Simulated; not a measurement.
C₃H₃CuN₄, relaxed as a triplet with UKS r2SCAN-D4/def2-SVPD, starting from the r2SCAN-D4/def2-SVPD geometry of the charge -1 doublet. Force threshold 0.02 eV/Å.

The relaxation made no stability test and no search for a lower SCF solution. At PBE0-D4/def2-TZVPD a singlet of charge 0 lies 0.72 eV below the triplet, each at its own geometry.

Start:

Cartesian coordinates in Å:
```
Cu 0.012 -0.306 0.526
C 0.777 -1.817 -0.460
N 1.247 -2.597 -1.198
C -1.266 -1.219 1.679
N -2.063 -1.756 2.348
C 0.179 1.419 1.441
N 0.299 2.525 1.810
N 0.158 0.804 -1.320
H -0.147 0.253 -2.119
H 1.149 1.006 -1.437
H -0.344 1.687 -1.272
```

```json
{"step": "1", "energy (eV)": "-53738.4274", "largest force component (eV/Å)": "1.546", "SCF passes": "55"}
{"step": "2", "energy (eV)": "-53738.6145", "largest force component (eV/Å)": "0.585", "SCF passes": "41"}
{"step": "3", "energy (eV)": "-53738.7522", "largest force component (eV/Å)": "0.737", "SCF passes": "42"}
{"step": "4", "energy (eV)": "-53738.8028", "largest force component (eV/Å)": "0.594", "SCF passes": "37"}
{"step": "5", "energy (eV)": "-53738.8343", "largest force component (eV/Å)": "0.534", "SCF passes": "36"}
{"step": "6", "energy (eV)": "-53738.8429", "largest force component (eV/Å)": "0.172", "SCF passes": "37"}
{"step": "7", "energy (eV)": "-53738.8498", "largest force component (eV/Å)": "0.158", "SCF passes": "36"}
{"step": "8", "energy (eV)": "-53738.8548", "largest force component (eV/Å)": "0.051", "SCF passes": "30"}
{"step": "9", "energy (eV)": "-53738.8549", "largest force component (eV/Å)": "0.020", "SCF passes": "31"}
{"step": "10", "energy (eV)": "-53738.8550", "largest force component (eV/Å)": "0.003", "SCF passes": "32"}
```

Force components are those of the run's own axes.

End:

Cartesian coordinates in Å:
```
Cu -0.320 -0.232 0.296
C 1.027 -1.560 -0.108
N 1.825 -2.325 -0.493
C -1.510 -1.134 1.462
N -2.306 -1.674 2.134
C 0.547 1.069 1.434
N 1.042 1.955 2.017
N -0.126 0.830 -1.452
H -0.411 0.306 -2.280
H 0.865 1.051 -1.562
H -0.633 1.715 -1.446
```

By distances, no bond broke or formed. The bond that changes most is Cu1–N8, from 2.16 to 2.05 Å (atoms count from 1).

No frequencies were taken in this run, so the end may be a saddle point.

It took 1.7 min on 4 threads of Arm Neoverse V2 on a shared host.
